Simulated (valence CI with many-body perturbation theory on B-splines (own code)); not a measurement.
The numbers below are computed, except where a source is named.
## Run record, Cf LXXVI

Level of theory: configuration interaction combined with many-body perturbation theory (CI+MBPT): five valence electrons over a frozen Dirac-Fock core [Ar], radial functions for each j: 6 s, 6 p, 5 d, 5 f, 1 g, with the one-electron correlation potential Σ1 (second order), the two-electron term Σ2, the three-electron term Σ3, Breit, model QED; selected single and double excitations, second order for the rest, scaled by the run's own slope (own B-spline code, finite nucleus).

Command, and the settings that its task file holds:

```sh
python run_cv.py task.json out
```

```
atom Cf  Z=98  mass_number=251  rms_radius_fm=5.8435
core [Ar]
valence 3d5
avg = 1
basis = S
breit = 1
cap = 10000
capref = 1200
cscale = 1
de = 0.0
dress = 0
eps = 2e-08
extrap = 1
h = 0.27
hh = 1
l2 = 3
lcore = 6
maxit = 60
n2 = 5
natural = 1
nlev = 21
nno = [3, 3, 3, 3, 1]
nroot = 26
nsp = [3, 3, 2, 2, 0]
pt2 = 1
qed = 1
rpa = 1
s1 = 1
s2 = 1
s3 = 1
screen = 0
tol = 0.0003
whole = 1
```

It took 20 s on 1 thread of Intel(R) Xeon(R) Platinum 8488C (Sapphire Rapids) (shared host).

Log. The first blocks belong to the next ion, which gives the ionisation energy. Fields: 2J, parity (1 odd), roots, reference size, generating configurations, candidates as configurations/state functions, variational space P, stored matrix elements, Davidson steps; e2 is the range of second-order energies in hartree. The first line gives the box (bohr), its intervals, the orbitals and the steps of their self-consistent field. Window is the range of levels sought, series limit the energy at which the first omitted orbital would enter, core excitation an estimate of the first excitation out of the core, left out the lowest levels not solved, and shifts from estimates the range by which levels moved from their first estimate, all in cm⁻¹.

```
rmax 1.5 intervals 54 orbitals 40 references ['3d5', '3d4 4s', '3d4 4p'] scf 3 t 0.7
2J=0 par=0 roots 2 ref 17 generators 3 cand 1145/2051 P 567/1000 nnz 0 it 0
2J=0 par=0 roots 2 ref 17 generators 4 cand 591/1068 P 1030/1882 nnz 0 it 3
   second order: generators 4 cand 128/186 e2 -0.00000 -0.00000
reference levels 556, estimated 15, window 2961745 1/cm; series limit 50693542, core excitation 3702182
2J=5 par=0 roots 4 ref 81 generators 4 cand 1406/16543 P 272/3594 nnz 3.4e+06 it 4
2J=5 par=0 roots 4 ref 81 generators 5 cand 1345/15518 P 801/9988 nnz 2.3e+07 it 5
   second order: generators 6 cand 1594/28140 e2 -0.00130 -0.00033
2J=11 par=0 roots 2 ref 35 generators 2 cand 1202/10528 P 279/3544 nnz 3.5e+06 it 4
2J=11 par=0 roots 2 ref 35 generators 3 cand 1121/9517 P 998/9998 nnz 2.4e+07 it 4
   second order: generators 3 cand 402/3063 e2 -0.00012 -0.00005
2J=7 par=0 roots 3 ref 72 generators 2 cand 1419/16818 P 206/3581 nnz 3.6e+06 it 4
2J=7 par=0 roots 3 ref 72 generators 3 cand 1364/15804 P 687/9996 nnz 2.5e+07 it 4
   second order: generators 3 cand 883/9389 e2 -0.00120 -0.00053
2J=3 par=0 roots 2 ref 67 generators 2 cand 1357/12867 P 370/3578 nnz 3.4e+06 it 4
2J=3 par=0 roots 2 ref 67 generators 3 cand 1251/11846 P 939/9997 nnz 2.3e+07 it 4
   second order: generators 4 cand 1460/24394 e2 -0.00008 -0.00005
2J=9 par=0 roots 2 ref 56 generators 3 cand 1352/14475 P 216/3526 nnz 3.5e+06 it 4
2J=9 par=0 roots 2 ref 56 generators 3 cand 1296/13490 P 717/9989 nnz 2.5e+07 it 4
   second order: generators 3 cand 795/7027 e2 -0.00059 -0.00037
2J=1 par=0 roots 1 ref 39 generators 2 cand 1113/6099 P 597/3550 nnz 3.1e+06 it 3
2J=1 par=0 roots 1 ref 39 generators 2 cand 962/5088 P 1090/6764 nnz 1.1e+07 it 4
   second order: generators 2 cand 469/1874 e2 -0.00001 -0.00001
left out: unestimated 4331570, estimated 4268924, shifts from estimates -697 to 69
operators 1.2
```

The Davidson iterations converged.

No measured spectrum was set against this ion. As an estimate, large intervals hold to a few tenths of a per cent, small ones and those within an open d or f shell to about a per cent. The list stops below the first excitations out of the core. Only levels of the ground parity were solved; by the run's estimate the other parity begins above the list, which can be wrong where configurations are misplaced.

```
Valence energy                            : -1889.854 hartree
Ionisation energy                         : 9663.2 eV (NIST: 9660 ± 100 eV (theoretical))
Reference configurations for the orbitals : 3d5, 3d4 4s, 3d4 4p
Radial orbitals                           : 40
Box radius                                : 1.508 bohr
Largest variational space                 : 9998
Lowest levels                             : (3d3/2^4 3d5/2) J=5/2 0, (3d3/2^3 3d5/2^2) J=5/2 [a] 2015900, (3d3/2^3 3d5/2^2) J=11/2 2131100, (3d3/2^3 3d5/2^2) J=7/2 [a] 2133200, (3d3/2^3 3d5/2^2) J=3/2 [a] 2168300, (3d3/2^3 3d5/2^2) J=9/2 2212500, (3d3/2^3 3d5/2^2) J=5/2 [b] 2269000, (3d3/2^3 3d5/2^2) J=7/2 [b] 2313600, (3d3/2^3 3d5/2^2) J=1/2 2342500, (3d3/2^3 3d5/2^2) J=3/2 [b] 2555000 cm⁻¹
```

Levels are named by their leading jj configuration (3d3/2^4 stands for four electrons in 3d with j = 3/2), which in mixed levels can hold well under half, so a name can repeat and another be missing. Letters in brackets count levels of one name in rising energy.
